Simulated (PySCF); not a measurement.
# Es⁷²⁺: ionisation energy

Es⁷²⁺ [Ar] 3d9 [3d3/2^4 3d5/2^5, M_J = 5/2] → Es⁷³⁺ [Ar] 3d8 [3d3/2^4 3d5/2^4, M_J = 4], as a difference of total energies. Computed with PySCF 2.14 in an even-tempered Gaussian basis (15 s from 27 bohr⁻², ratio 2.8; 13 p from 35 bohr⁻², ratio 2.8; 8 d from 35 bohr⁻², ratio 2.8; 3 f from 120 bohr⁻², ratio 3), with the two-component X2C-1e Hamiltonian. Correlated levels: [Ne] frozen; the 70 highest virtual spinors dropped. "Screened" scales the spin-orbit matrix elements by Boettger's factors to mimic the two-electron term; Breit and QED terms are absent.

```csv
method,ionisation energy (eV)
GHF (spin-free),9250.1
GMP2 (spin-free),9251.6
GHF (screened spin-orbit),9142.9
GMP2 (screened spin-orbit),9144.4
```

Breit and QED terms and the two-electron picture change are absent.

The spin-free rows relax to the high-spin LS determinant and lack the spin-orbit shift.

The labels give the starting determinants; with spin-orbit coupling the two ends relaxed to ⟨J²⟩ = 8.75, ⟨L²⟩ = 6.24, ⟨S²⟩ = 0.99 and ⟨J²⟩ = 20.00, ⟨L²⟩ = 13.61, ⟨S²⟩ = 1.90.

For comparison: 9140 ± 70 eV (theoretical estimate listed by NIST; NIST Atomic Spectra Database, ionization energies).
